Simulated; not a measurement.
Results of a calculation; reference values are marked as such.
W II, 73 electrons, occupied as [Xe] 4f14 5d4 6s1.

Level of theory: scalar-relativistic Kohn-Sham, BLYP, spin-polarised, spherical densities, finite nucleus; open shells are filled with parallel spins first (spin-orbit coupling, left out, can overturn this in heavy ions); Fermi nuclear charge, rms radius 5.3658 fm (a radial shooting solver on a logarithmic mesh with Libxc functionals).

Energy parts (eV):
part                       energy
total                  -439211.37
kinetic                 483789.71
electron-nucleus      -1085263.82
Hartree                 171066.31
exchange-correlation     -8803.57

Orbitals (lengths in bohr, moments of r in powers of bohr):
\begin{tabular}{lrrrrrr}
orbital & occ. & eigenvalue (eV) & <r^4> & <1/r> & <r^2> & <r> \\ \hline
1s up & 1 & -69484.23 & 5.818e-07 & 87.05 & 0.0004631 & 0.01835 \\
1s down & 1 & -69484.22 & 5.818e-07 & 87.05 & 0.0004631 & 0.01835 \\
2s up & 1 & -11999.51 & 0.00008752 & 20.36 & 0.007121 & 0.07757 \\
2s down & 1 & -11999.34 & 0.00008752 & 20.36 & 0.007121 & 0.07757 \\
2p up & 3 & -10498.01 & 0.00006871 & 18.45 & 0.005891 & 0.06943 \\
2p down & 3 & -10497.87 & 0.00006871 & 18.45 & 0.005891 & 0.06943 \\
3s up & 1 & -2768.704 & 0.003219 & 7.538 & 0.04623 & 0.2011 \\
3s down & 1 & -2768.649 & 0.003218 & 7.538 & 0.04623 & 0.2011 \\
3p up & 3 & -2323.883 & 0.003462 & 6.961 & 0.04699 & 0.2013 \\
3p down & 3 & -2323.820 & 0.003462 & 6.961 & 0.04698 & 0.2013 \\
3d up & 5 & -1811.424 & 0.002676 & 6.577 & 0.03897 & 0.1824 \\
3d down & 5 & -1811.306 & 0.002676 & 6.577 & 0.03897 & 0.1824 \\
4s up & 1 & -576.4818 & 0.07556 & 3.204 & 0.2282 & 0.4496 \\
4s down & 1 & -576.3127 & 0.07555 & 3.204 & 0.2282 & 0.4496 \\
4p up & 3 & -430.5142 & 0.1008 & 2.911 & 0.2599 & 0.4780 \\
4p down & 3 & -430.3536 & 0.1007 & 2.911 & 0.2599 & 0.4780 \\
4d up & 5 & -245.3394 & 0.1486 & 2.589 & 0.3032 & 0.5115 \\
4d down & 5 & -245.1480 & 0.1481 & 2.590 & 0.3029 & 0.5113 \\
5s up & 1 & -86.7262 & 2.448 & 1.249 & 1.287 & 1.070 \\
5s down & 1 & -85.1923 & 2.387 & 1.258 & 1.272 & 1.064 \\
5p up & 3 & -51.1075 & 4.930 & 1.047 & 1.785 & 1.254 \\
5p down & 3 & -49.1116 & 4.796 & 1.057 & 1.759 & 1.245 \\
4f up & 7 & -40.2719 & 0.5318 & 2.080 & 0.4691 & 0.6101 \\
4f down & 7 & -39.8830 & 0.5032 & 2.088 & 0.4604 & 0.6058 \\
6s up & 1 & -12.7670 & 136.9 & 0.4350 & 9.513 & 2.906 \\
5d up & 4 & -12.4156 & 38.99 & 0.6658 & 4.551 & 1.957 \\
5d down & 0 & -9.9887 & 46.27 & 0.6594 & 4.818 & 2.000 \\
\end{tabular}

The highest occupied level is 5d up at -12.416 eV. Summed over all electrons, <r^2> = 53.28 bohr^2, which gives a Langevin (diamagnetic) susceptibility term of -42.2 x 10^-6 cm^3/mol. The density falls to 0.001 e/bohr^3 at r = 4.27 bohr. Spin moment in Bohr magnetons: 5. For comparison, the ionisation energy in NIST's Atomic Spectra Database is 16.4 eV (semi-empirical). In exact Kohn-Sham theory the highest level is minus the ionisation energy, but local and semilocal functionals leave it too shallow, through self-interaction and a potential that decays too fast; potentials with the right tail come closer. The electron density at the nucleus is 1.517e+06 e/bohr^3 (large components only). The spin density at the nucleus is 82.91 e/bohr^3 (1s 0.21, 2s -1.08, 3s 0.22, 4s 1.26, 5s -15.10, 6s 97.40).

Time and hardware: the run behind this took 0.39 s (wall time) on one thread (processor not recorded).
